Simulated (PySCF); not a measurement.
TDDFT excited states: C2H8Si2

Species: cyclo-(H2SiCH2)2, C₂H₈Si₂.
Z-matrix (Å and degrees, PBE0-D3(BJ)/def2-SVP geometry), rows numbered from 1:
```
Si
H   1  1.4959
H   1  1.4964  2  108.66
C   1  1.9065  2  113.97  3  -128.06
Si  4  1.9062  1   87.92  2  -115.60
H   5  1.4963  4  114.19  1  -119.50
H   5  1.4962  4  113.58  1   115.05
C   1  1.9066  2  113.84  3   128.09
H   4  1.1010  1  114.20  2   128.39
H   4  1.1003  1  115.81  2     1.90
H   8  1.1004  1  115.43  2    -1.30
H   8  1.1008  1  114.49  2  -127.96
```

Computed, not measured: TDDFT CAM-B3LYP/def2-SVPD, vertical, gas phase, core orbitals frozen in the response in PySCF 2.14.0, density-fitted response routines.

Question: List the vertical singlet excitations with oscillator strengths and describe the spectrum.

Answer: 

```
state  E (eV)  λ (nm)       f  |μ| (D)  main configurations (H = HOMO, L = LUMO)
   S1    6.51   190.5  0.0000     0.00                                 H→L (95%)
   S2    6.97   178.0  0.0014     0.23                  H→L+2 (50%), H→L+1 (46%)
   S3    6.99   177.4  0.0007     0.16                  H→L+1 (48%), H→L+2 (47%)
   S4    7.59   163.4  0.0000     0.03                             H-1→L+2 (96%)
   S5    7.79   159.1  0.0000     0.02                             H-1→L+1 (91%)
   S6    7.81   158.7   0.193     2.55                   H-1→L (87%), H→L+4 (8%)
   S7    7.84   158.2  0.0000     0.03                  H→L+3 (50%), H-2→L (45%)
   S8    7.89   157.2  0.0000     0.03                  H-2→L (52%), H→L+3 (45%)
   S9    7.96   155.8  0.0013     0.20                H-2→L+2 (52%), H-3→L (35%)
  S10    8.01   154.8   0.021     0.84                             H-2→L+1 (85%)
```

Triplets, Tamm–Dancoff:

| state | E (eV) | λ (nm) | main configurations (H = HOMO, L = LUMO) |
| --- | --- | --- | --- |
| T1 | 6.28 | 197.3 | H→L (93%) |
| T2 | 6.61 | 187.7 | H→L+2 (92%) |
| T3 | 6.72 | 184.6 | H→L+1 (88%) |
| T4 | 7.01 | 176.8 | H-1→L (86%) |

The lowest singlet comes at 190 nm (628 kJ/mol) in the vacuum ultraviolet; it is dark (f under 0.0005); its leading configuration is HOMO→LUMO (95%). The strongest level in the table is S6 at 7.81 eV (159 nm, f = 0.193). Löwdin shares by element: HOMO carbon 40%, silicon 33% (atoms not listed hold the other 27%); LUMO silicon 34%, carbon 25% (atoms not listed hold the other 41%). Weighted by f, the mean energy of these states is 7.83 eV. The listed states span 1.50 eV, and the widest gap between neighbours is 0.60 eV (S3 to S4). Orbital energies (eV): HOMO-3 -10.43, HOMO-2 -10.15, HOMO-1 -9.89, HOMO -8.98, LUMO 0.87, LUMO+1 1.04, LUMO+2 1.56. The window holds the lowest 10 singlets.

Time: 8.3 s wall (with the writing of density and orbital grids); peak memory 0.73 GiB. Hardware: one thread of an AMD EPYC 9R45, no GPU, shared host with 96 logical CPUs at a one-minute load of 20.

One conformer stands for the species.
